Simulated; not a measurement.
Reactions of `C=[CH][AlH][F]`.

Program: an electronic-structure code. Geometries: PBE0-D4/def2-TZVP. ΔE: electronic, gas phase. CBS: MP2 limit from def2 TZ/QZ plus the TZ coupled-cluster correction, frozen cores. This one scheme is used for every species. One conformer a species, not always the lowest.

Question: Order these by ΔE at CCSD(T)/CBS, lowest first. (Best estimate.)
A. `C=[CH][AlH][F]` + `[AlH2][O]P` → `[F][AlH][PH2]` + `C=C[O][AlH2]`
B. `C=[CH][AlH][F]` + `[CH3][AlH][Cl]` → `[CH3][AlH][AlH][F]` + `C=CCl`
C. `C=[CH][AlH][F]` + `O[SiH3]` → `[F][AlH][O][SiH3]` + `C=C`
D. `C=[CH][AlH][F]` + `CCCCNC(C)C` → `CC(C)[NH][AlH][F]` + `C=CCCCC`
E. `C=[CH][AlH][F]` + `C=C[SiH2][SiH2]F` → `C=[CH][AlH2]` + `C=C[SiH](F)[SiH2]F`
F. `C=[CH][AlH][F]` + `OCCO` → `C=COCCO` + `[F][AlH2]`
G. `C=[CH][AlH][F]` + `CC(C)N` → `CC(C)[NH][AlH][F]` + `C=C`

Answer: C (-155.4 kJ/mol), D (-128.1 kJ/mol), G (-85.3 kJ/mol), A (+15.1 kJ/mol), F (+55.4 kJ/mol), E (+70.8 kJ/mol), B (+242.1 kJ/mol).

Largest T1 diagnostic: 0.014, for `[F][AlH][PH2]`.

Wall times of runs on species here: PBE0-D4/def2-TZVP vibrational analysis (14 runs), 3 s to 3.4 min each. They ran on 2 to 4 threads of various AMD EPYC, Arm Neoverse and Intel Xeon processors (where recorded). Some shared hosts; development build.
